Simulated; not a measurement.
Results at the PBE0-D4/def2-TZVP geometry: size of the dipole moment (PBE/def2-TZVPP) 1.70 D; LUMO energy (PBE0/def2-TZVPP) -1.17 eV; size of the dipole moment (ωB97M-V/def2-TZVPP) 1.85 D.

Problem. Which molecule gave them?
A. `C=N[SiH2]Cl`
B. `NCC1BN1`
C. `[SiH3]/N=C/Cl`
D. `Cl[SiH]1CN1`

Solution. C. The others give `C=N[SiH2]Cl`: 1.12, -1.27, 1.21; `Cl[SiH]1CN1`: 0.59, 0.08, 0.45; `NCC1BN1`: 1.70, 0.02, 1.75.

Wall-clock times of runs on species here: PBE0-D4/def2-TZVP vibrational analysis (3 runs), 90 s to 2.3 min each. They ran on 2 threads of various Arm Neoverse and Intel Xeon processors. Shared hosts; development build.
